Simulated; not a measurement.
The gradient vanishes at this geometry of CH6Si2.

```xyz
9

Si     0.0253     0.1385     0.6872
C     -1.5104    -0.4844    -0.2093
Si     1.9057     0.5859    -0.3189
H     -0.3163     0.9650     1.8886
H     -2.0483    -1.2046     0.4252
H     -1.2375    -0.9873    -1.1463
H     -2.1970     0.3436    -0.4371
H      2.3171    -0.3100    -1.4442
H      3.0615     0.9531     0.5550
```
Charge 0, spin multiplicity 1.

### Question
Is this stationary point a minimum or a saddle point for PBE/def2-TZVP, restricted as run? Give the evidence from the Hessian.

### Answer
Minimum. Harmonic wavenumbers (cm⁻¹): 122, 144, 247, 320, 458, 471, 521, 655, 712, 741, 865, 899, 1226, 1399, 1403, 2151, 2153, 2180, 2974, 3048, 3070. Another start of this set ends 24.04 kJ/mol lower at this level (C1[SiH2][SiH2]1; C2v).
